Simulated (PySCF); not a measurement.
**Steps of a relaxation of [Tl(NC)2]−**

[Tl(NC)2]− (singlet). PySCF 2.14.0, RKS B3LYP, Tl def2-SVP with ECP60, N def2-SVP, C def2-SVP; non-relativistic Hamiltonian with scalar-relativistic core potentials where named; density fitting; no spin-orbit coupling. Origin of the start: template. Columns: position (Å) and force (eV/Å). Energies are counted from the last step; some of the 9 steps are shown. Forces carry noise of the integration grid, about 0.01 to 0.03 eV/Å.

Run from Python with OMP_NUM_THREADS=2. Where DIIS fails, smearing, a level shift and second-order steps follow.
It took 13 s on 2 threads of Arm Neoverse V2, on a shared host, from the converged density of the start.

```xyz
5
step 0  E = 0.296 eV
Tl    0.0000    0.0000   -0.2480     0.00    0.00   -1.00
N     2.2410    0.0000    0.7549     0.26    0.00    0.54
C     3.3181    0.0000    1.2369     0.03    0.00   -0.04
N    -2.2410    0.0000    0.7549    -0.26    0.00    0.54
C    -3.3181    0.0000    1.2369    -0.03    0.00   -0.04
```

```xyz
5
step 3  E = 0.079 eV
Tl    0.0000    0.0000   -0.6551     0.00    0.00    0.30
N     2.0644    0.0000    0.8325    -0.47    0.00   -0.17
C     3.1167    0.0000    1.3629     0.11    0.00    0.02
N    -2.0644    0.0000    0.8325     0.47    0.00   -0.17
C    -3.1167    0.0000    1.3629    -0.11    0.00    0.02
```

```xyz
5
step 5  E = 0.001 eV
Tl    0.0000    0.0000   -0.7070     0.00    0.00   -0.07
N     1.8280    0.0000    0.8832    -0.19    0.00   -0.05
C     2.9139    0.0000    1.3382     0.23    0.00    0.08
N    -1.8280    0.0000    0.8832     0.19    0.00   -0.05
C    -2.9139    0.0000    1.3382    -0.23    0.00    0.08
```

Problem. Where does the relaxation end?

Solution. It converges at step 8 in C2v:
```xyz
5
step 8  E = 0
Tl    0.0000    0.0000   -0.7088
N     1.8335    0.0000    0.8873
C     2.9247    0.0000    1.3350
N    -1.8335    0.0000    0.8873
C    -2.9247    0.0000    1.3350
```

Problem. How did the contacts change?

Solution. 
| contact | start (Å) | end (Å) |
| --- | --- | --- |
| Tl1–N2 (NC) | 2.455 | 2.431 |
| Tl1–N4 (NC) | 2.455 | 2.431 |
